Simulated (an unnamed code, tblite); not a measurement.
Cost and result up the ladder for MgC₄⁺ (5 atoms). The state is a doublet with charge 1. Geometry: PBE0-D4/def2-SVP.

```xyz
5

Mg   -1.278   -2.152    1.797
C     1.111    1.868   -1.562
C    -0.474   -0.797    0.666
C     0.038    0.064   -0.053
C     0.604    1.016   -0.849
```

The unnamed code on 4 threads of Arm Neoverse V1 on a shared host; xTB runs through tblite. Times are rough, summed over both states, and most runs start from the orbitals of an earlier one. RPA@PBE/def2-TZVP serves as the yardstick here, not as an exact answer. The other state is a quartet at its own geometry.

The xTB rows come from tblite. LC-ωPBE has ω = 0.4 bohr⁻¹. Correlated methods freeze 5 core orbitals; core or outer-core shells of Mg are correlated, in sets that lack core-valence functions. The structure comes from a short search, and lower isomers may exist.

Run but left out: HF/STO-3G, HF/def2-TZVP, HF/def2-TZVPP, B2PLYP/def2-TZVP, MP2/def2-TZVP, MP2/def2-TZVPP, CCSD/def2-TZVPP, CCSD(T)/def2-TZVPP (doublet: ⟨S²⟩ 0.95 to 1.80, where a pure state has 0.75).

Correlated methods converge slowly with the basis.

xTB has no spin-polarisation term.

```tsv
level	functions	wall time	quartet − doublet (eV)	difference from RPA@PBE/def2-TZVP (eV)	remarks
GFN1-xTB	20	–	1.22	0.34	–
GFN2-xTB	25	–	1.92	1.04	–
LC-ωPBE/def2-TZVP	156	9.9 s	1.39	0.52	spin-contaminated (⟨S²⟩ 0.88) (doublet), spin-contaminated (⟨S²⟩ 3.87) (quartet)
PBE0-D4/def2-TZVP	156	12 s	1.21	0.34	spin-contaminated (⟨S²⟩ 0.84) (doublet)
BHLYP-D4/def2-TZVP	156	12 s	0.90	0.02	spin-contaminated (⟨S²⟩ 0.87) (doublet)
PBE-D4/def2-TZVP	156	23 s	1.18	0.31	–
r2SCAN-D4/def2-TZVP	156	28 s	1.23	0.36	spin-contaminated (⟨S²⟩ 0.87) (doublet)
RPA@PBE/def2-TZVP	156	32 s	0.87	0.00	–
B97M-V/def2-TZVP	156	59 s	0.96	0.08	–
```
